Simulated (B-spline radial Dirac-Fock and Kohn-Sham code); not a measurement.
**EELS cross sections of the Np N6 edge**

System: neutral neptunium, configuration [Rn] 5f4 6d1 7s2. Calculated with a B-spline atomic structure program, using the first Born approximation with generalised oscillator strengths from a Dirac-Hartree-Slater potential (longitudinal and transverse terms; continuum final states only, so no white lines or fine structure). The edge is taken at 414.0 eV (tabulated value).

Generalised oscillator strength df/dE of the whole subshell in 10⁻³ per eV, against momentum transfer:

| q (1/a₀) | 40 eV above | 50 eV above | 125 eV above | 150 eV above |
| --- | --- | --- | --- | --- |
| 0.0400 | 1.50 | 2.67 | 13.3 | 14.6 |
| 0.0527 | 1.50 | 2.67 | 13.3 | 14.6 |
| 0.0695 | 1.50 | 2.67 | 13.3 | 14.6 |
| 0.0916 | 1.50 | 2.67 | 13.3 | 14.6 |
| 0.121 | 1.50 | 2.67 | 13.3 | 14.6 |
| 0.159 | 1.50 | 2.67 | 13.3 | 14.5 |
| 0.210 | 1.50 | 2.67 | 13.3 | 14.5 |
| 0.277 | 1.51 | 2.66 | 13.3 | 14.5 |
| 0.365 | 1.52 | 2.66 | 13.2 | 14.4 |
| 0.481 | 1.53 | 2.66 | 13.1 | 14.3 |
| 0.634 | 1.55 | 2.65 | 12.9 | 14.1 |
| 0.836 | 1.58 | 2.64 | 12.6 | 13.8 |
| 1.10 | 1.64 | 2.61 | 12.1 | 13.3 |
| 1.45 | 1.72 | 2.58 | 11.2 | 12.4 |
| 1.91 | 1.84 | 2.53 | 9.94 | 11.1 |
| 2.52 | 1.97 | 2.45 | 8.13 | 9.16 |
| 3.33 | 1.99 | 2.27 | 5.91 | 6.72 |
| 4.39 | 1.73 | 1.86 | 3.69 | 4.19 |
| 5.78 | 1.15 | 1.20 | 1.93 | 2.15 |
| 7.62 | 0.555 | 0.580 | 0.843 | 0.923 |
| 10.0 | 0.211 | 0.221 | 0.323 | 0.354 |
| 13.2 | 0.0736 | 0.0770 | 0.114 | 0.126 |
| 17.5 | 0.0333 | 0.0343 | 0.0450 | 0.0487 |
| 23.0 | 0.0110 | 0.0113 | 0.0138 | 0.0147 |
| 30.3 | 0.00214 | 0.00220 | 0.00258 | 0.00273 |
| 40.0 | 0.000290 | 0.000298 | 0.000347 | 0.000364 |

As q goes to zero the values tend to the optical oscillator strength. At 150 eV above the edge the largest value on this grid is at q = 0.0400 per a₀; a free electron at rest would take up the loss of 564 eV at q = 6.44 per a₀, where the Bethe ridge forms once the loss is well above the edge energy.
